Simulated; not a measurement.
Species: the osmium ion Os+. Configuration: [Xe] 4f14 5d6 6s1 (the NIST ground configuration).

Calculated with a radial shooting solver on a logarithmic mesh with Libxc functionals: Dirac Kohn-Sham, HCTH/407, spin-unpolarised, spherical densities, point nucleus; open shells fill j = l - 1/2 first.

Energy parts (eV):
| part | energy |
|---|---|
| total | -470525.74 |
| kinetic | 534193.11 |
| electron-nucleus | -1178485.21 |
| Hartree | 183319.58 |
| exchange-correlation | -9553.23 |

Orbitals (lengths in bohr, moments of r in powers of bohr; <r^-3> diverges for s and p1/2; r(90%) holds 90 % of the orbital's charge):
orbital  occ.  eigenvalue (eV)   <1/r>  r(90%)  <r^-3>  small-component weight
1s1/2       2        -73760.08   90.48  0.0323       -                8.26e-02
2s1/2       2        -12853.82   22.10   0.116       -                1.88e-02
2p1/2       2        -12309.26   22.06   0.102       -                1.89e-02
2p3/2       4        -10778.02   18.32   0.113   17920                1.69e-02
3s1/2       2        -2999.011   8.116   0.284       -                6.23e-03
3p1/2       2        -2755.259   8.031   0.276       -                6.18e-03
3p3/2       4        -2421.049   7.058   0.297    4101                5.62e-03
3d3/2       4        -2012.845   6.957   0.270   713.1                5.51e-03
3d5/2       6        -1940.316   6.730   0.276   600.5                5.35e-03
4s1/2       2        -639.7888   3.422   0.620       -                2.08e-03
4p1/2       2        -537.3983   3.312   0.633       -                1.99e-03
4p3/2       4        -458.7323   2.973   0.681   966.4                1.77e-03
4d3/2       4        -290.6465   2.765   0.721   148.8                1.58e-03
4d5/2       6        -276.0410   2.685   0.738   122.5                1.52e-03
5s1/2       2         -99.7241   1.351    1.44       -                4.90e-04
5p1/2       2         -68.0915   1.223    1.60       -                4.10e-04
4f5/2       6         -62.7476   2.266   0.897   23.82                1.13e-03
4f7/2       8         -59.9114   2.234   0.911   22.68                1.11e-03
5p3/2       4         -55.7796   1.101    1.75   148.3                3.48e-04
5d3/2       4         -14.8865  0.7706    2.66   11.74                1.76e-04
5d5/2       2         -13.7754  0.7405    2.78   9.294                1.63e-04
6s1/2       1         -13.0543  0.4546    4.14       -                6.49e-05

The highest occupied level is 6s1/2 at -13.054 eV. For comparison, the ionisation energy in NIST's Atomic Spectra Database is 17 eV (semi-empirical). In exact Kohn-Sham theory the highest level is minus the ionisation energy, but local and semilocal functionals leave it too shallow, through self-interaction and a potential that decays too fast; potentials with the right tail come closer. The density falls to 0.001 e/bohr^3 at r = 4.16 bohr. Summed over all electrons, <r^2> = 52.42 bohr^2, which gives a Langevin (diamagnetic) susceptibility term of -41.5 x 10^-6 cm^3/mol.

Beside tabulated values, note that spin-unpolarised runs miss the spin-polarisation part of the exchange energy of open shells.

The calculation behind this took 0.22 s (wall time) on one thread (processor not recorded).
